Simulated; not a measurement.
Species: Am19+. Configuration: [Xe] 4f14 5d8.

Method: scalar-relativistic Kohn-Sham, r2SCAN, spin-polarised, spherical densities, finite nucleus; open shells are filled with parallel spins first (spin-orbit coupling, left out, can overturn this in heavy ions); meta-GGA in the generalised Kohn-Sham scheme; Fermi nuclear charge, rms radius 5.9048 fm; computed with a radial shooting solver on a logarithmic mesh with Libxc functionals.

Energy parts (eV):
| part | energy |
|---|---|
| total | -823269.57 |
| kinetic | 980913.64 |
| electron-nucleus | -2064865.32 |
| Hartree | 273887.93 |
| exchange-correlation | -13205.83 |

Orbitals (lengths in bohr, moments of r in powers of bohr; <r^-3> diverges for s and p1/2; r(max) is where P^2 peaks; r(90%) holds 90 % of the orbital's charge):
orbital,occ.,eigenvalue (eV),<r^-3>,r(90%),<1/r>,r(max)
1s down,1,-125940.7,-,0.0242,130.0,0.007661
1s up,1,-125940.7,-,0.0242,130.0,0.007661
2s up,1,-24204.68,-,0.0854,30.69,0.04594
2s down,1,-24203.87,-,0.0854,30.69,0.04594
2p up,3,-19957.76,54530,0.0840,25.17,0.03961
2p down,3,-19957.07,54540,0.0840,25.17,0.03961
3s up,1,-6486.822,-,0.207,11.29,0.1302
3s down,1,-6486.655,-,0.207,11.29,0.1302
3p up,3,-5312.770,13430,0.218,9.750,0.1337
3p down,3,-5312.546,13430,0.218,9.750,0.1337
3d up,5,-4339.637,1444,0.205,9.001,0.1096
3d down,5,-4339.110,1444,0.205,9.001,0.1096
4s up,1,-1981.531,-,0.433,4.942,0.2893
4s down,1,-1980.952,-,0.433,4.940,0.2893
4p up,3,-1596.193,3613,0.472,4.323,0.3103
4p down,3,-1595.753,3609,0.472,4.321,0.3104
4d up,5,-1223.554,357.8,0.500,3.906,0.3129
4d down,5,-1222.974,357.6,0.500,3.905,0.3130
4f up,7,-836.5055,81.38,0.510,3.569,0.2702
4f down,7,-835.8212,81.42,0.509,3.570,0.2703
5s up,1,-735.4072,-,0.863,2.290,0.5926
5s down,1,-732.4516,-,0.862,2.297,0.5913
5p up,3,-609.4585,952.3,0.958,2.007,0.6538
5p down,3,-606.0332,957.2,0.958,2.011,0.6529
5d up,5,-476.5797,86.79,1.08,1.757,0.7190
5d down,3,-473.0263,86.97,1.08,1.757,0.7186

The highest occupied level is 5d down at -473.03 eV. Summed over all electrons, <r^2> = 13.56 bohr^2, which gives a Langevin (diamagnetic) susceptibility term of -10.7 x 10^-6 cm^3/mol.

Time and hardware: the calculation behind this took 0.28 s on one thread (processor not recorded).
